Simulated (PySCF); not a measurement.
Isomers of C5H2F2N2, one GFN2-xTB conformer each. Single-point energies are computed at PBE0/pcSseg-1 (PySCF, gas phase, no added dispersion term), electronic only.

```json
{"SMILES": "N#C/C(F)=C(/C#N)CF", "GFN2-xTB relative energy (kJ/mol)": "17.5"}
{"SMILES": "N#C/C=C(\\C#N)C(F)F", "GFN2-xTB relative energy (kJ/mol)": "0.0"}
```

Conformers: `[N:1]#[C:2]/[C:3]([F:4])=[C:5](/[C:6]#[N:7])[CH2:8][F:9]` with C3–C5–C8–F9 0°; `[N:1]#[C:2]/[CH:3]=[C:4](\[C:5]#[N:6])[CH:7]([F:8])[F:9]` with C3–C4–C7–F8 11°.

**Question.** What does PBE0/pcSseg-1 give for the same structures?

**Answer.** 
| SMILES | PBE0/pcSseg-1 E (Eh) | PBE0/pcSseg-1 (kJ/mol) | GFN2-xTB (kJ/mol) | point group |
| --- | --- | --- | --- | --- |
| N#C/C=C(\C#N)C(F)F | -500.26573 | 0.0 | 0.0 | C1 |
| N#C/C(F)=C(/C#N)CF | -500.24669 | 50.0 | 17.5 | Cs |

Both levels put the same isomer lowest. As drawn, the lower has two fluorines on one carbon, which the higher lacks.

**Question.** Which frontier levels, dipoles and rotational constants go with these structures?

**Answer.** 
```json
{"SMILES": "N#C/C=C(\\C#N)C(F)F", "HOMO (eV, PBE0/pcSseg-1)": "-9.22", "LUMO (eV)": "-3.50", "dipole (D)": "3.92", "A, B, C (MHz)": "2476, 1152, 845.0"}
{"SMILES": "N#C/C(F)=C(/C#N)CF", "HOMO (eV, PBE0/pcSseg-1)": "-8.78", "LUMO (eV)": "-3.12", "dipole (D)": "2.12", "A, B, C (MHz)": "2373, 1391, 881.8"}
```

Timing: of two timed runs behind this (PBE0/pcSseg-1 NMR shielding; inputs of 11 atoms), the shorter needed 20 s of wall time and the longer 22 s, on one thread of Arm Neoverse V1 (where recorded). Some hosts were shared with other jobs.
